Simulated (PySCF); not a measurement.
**What settings do to a single point of WH4(PH3)**

The sound run of WH4(PH3) (triplet) uses PySCF 2.14.0, UKS PBE0, W def2-SVP with ECP60, H def2-SVP, P def2-SVP; non-relativistic Hamiltonian with scalar-relativistic core potentials where named; density fitting; no spin-orbit coupling, grid (50, 194), threshold 1e-8 Eh and 55 cycles, at the relaxed geometry:

```xyz
9

W     0.0000    0.5891    0.0492
H     0.0000   -0.1919    1.5674
H     1.4016    0.1786   -0.8355
H     0.0000    2.3445    0.3053
H    -1.4016    0.1786   -0.8355
P     0.0000   -1.9390   -0.3367
H    -1.0685   -2.7315    0.1653
H     0.0000   -2.4484   -1.6640
H     1.0685   -2.7315    0.1653
```

There W1 has a Mulliken charge of 0.56 e and the dipole about the centre of mass is 3.53 D. Each run below changes one thing and starts from free metal ions and neutral atoms unless it says otherwise; with 55 cycles, smearing, a level shift and second-order steps follow where DIIS fails, and their cycles count. Energy shifts count from the sound run.

```
                                                       change    outcome  cycles  energy shift (eV)  largest force component (eV/Å)  charge on W1 (e)  dipole about the centre of mass (D)
start from a density of up to 30 smeared cycles (not counted)  converged       8             0.0000                            0.02              0.56                                 3.53
                                              threshold 1e-06  converged      12             0.0000                            0.02              0.56                                 3.53
```

(1) One further run converged with energy shift (eV) 10.24, largest force component (eV/Å) 29.84, charge on W1 (e) 0.65, dipole about the centre of mass (D) 1.96. Which change was it?
A. all coordinates × 1.12
B. H8 put 1.1 Å from W1, limit 97 cycles
C. spin (2S) set to 10, limit 56 cycles

(2) And the other changes listed?

Unsound on purpose, so not properties of the compound: spin (2S) set to 10, limit 56 cycles; H8 put 1.1 Å from W1, limit 97 cycles.

Started from ions, an open shell can land on another state than the sound run's, and that then enters the shifts.

Forces carry noise of the integration grid, about 0.01 to 0.03 eV/Å.

Open shells may have lower solutions than the one found.

Answers

(1) B.

(2) 
```csv
change,outcome,cycles,energy shift (eV),largest force component (eV/Å),charge on W1 (e),dipole about the centre of mass (D)
all coordinates × 1.12,converged,17,1.94,2.55,0.52,3.47
"spin (2S) set to 10, limit 56 cycles",converged,16,20.99,6.12,0.22,2.04
```

Time and hardware: 7 timed runs behind this (inputs of 9 atoms) took 3.1 to 51 s of wall time each (median 4.2 s), on 2 threads of Arm Neoverse V2. The hosts were shared with other jobs.
